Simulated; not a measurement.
The numbers below are computed, except where a source is named.
All-electron atom: Tl LXX in [Ne] 3s2.

Level of theory: scalar-relativistic Kohn-Sham, LDA (Slater exchange, Perdew-Zunger correlation), spin-polarised, spherical densities, finite nucleus; Fermi nuclear charge, rms radius 5.4759 fm (a radial shooting solver on a logarithmic mesh with Libxc functionals).

Energy parts (eV):
total: -385449.37
kinetic: 450283.13
electron-nucleus: -860343.02
Hartree: 28736.57
exchange-correlation: -4126.05

Orbitals (lengths in bohr, moments of r in powers of bohr):
orbital  occ.  eigenvalue (eV)      <r>
1s          2        -91801.28  0.01632
2s          2        -21190.93  0.06791
2p          6        -19116.28  0.06132
3s          2        -8696.909   0.1632
3p          0        -8090.350   0.1612
4s          0        -4673.232   0.3019

The highest occupied level is 3s at -8696.9 eV. The electron density at the nucleus is 2.713e+06 e/bohr^3 (large components only).

The calculation behind this took 0.1 s (wall time) on one thread (processor not recorded).
